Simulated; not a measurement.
Problem. Ionisation ladder of plutonium, from Pu I to Pu XXII. Each ion is in the ground configuration listed by NIST, and IE = E(next ion) - E(this ion). Method: non-relativistic Kohn-Sham, TPSS, spin-polarised, spherical densities, point nucleus; open shells are filled with parallel spins first (spin-orbit coupling, left out, can overturn this in heavy ions); meta-GGA in the generalised Kohn-Sham scheme; relativity is left out, which matters for an element this heavy; computed with a radial shooting solver on a logarithmic mesh with Libxc functionals.

species        configuration  IE, Delta-SCF (eV)  <r> HOMO (bohr)
Pu I            [Rn] 5f6 7s2               4.915             4.99
Pu II           [Rn] 5f6 7s1               9.877             4.36
Pu III              [Rn] 5f6              28.769             1.23
Pu IV               [Rn] 5f5                   ?             1.18
Pu V                [Rn] 5f4              59.988             1.13
Pu VI               [Rn] 5f3              77.983             1.09
Pu VII          [Hg] 5f3 6p5              90.413             1.08
Pu VIII         [Hg] 5f3 6p4              102.85             1.62
Pu IX           [Hg] 5f3 6p3                   ?             1.06
Pu X            [Hg] 5f3 6p2              139.90             1.56
Pu XI           [Hg] 5f2 6p2              160.38             1.52
Pu XII          [Hg] 5f1 6p2                   ?             1.49
Pu XIII             [Hg] 6p2                   ?             1.45
Pu XIV              [Hg] 6p1              200.30             1.44
Pu XV                   [Hg]              236.08             1.35
Pu XVI    [Xe] 4f14 5d10 6s1              253.58             1.33
Pu XVII       [Xe] 4f14 5d10              397.27            0.795
Pu XVIII       [Xe] 4f14 5d9              424.59            0.787
Pu XIX         [Xe] 4f14 5d8              452.21            0.779
Pu XX          [Xe] 4f14 5d7              480.11            0.771
Pu XXI         [Xe] 4f14 5d6              508.24            0.764
Pu XXII        [Xe] 4f14 5d5              544.93            0.755

Estimate the withheld Delta-SCF values.

Solution. Pu IV: 43.795 eV (NIST 35.0); Pu IX: 121.14 eV (NIST 124); Pu XII: 181.55 eV (NIST 179); Pu XIII: 185.75 eV (NIST 200).

Run times: 23 timed runs behind this took 0.2 to 0.27 s of wall time each (median 0.23 s), on one thread (processor not recorded).
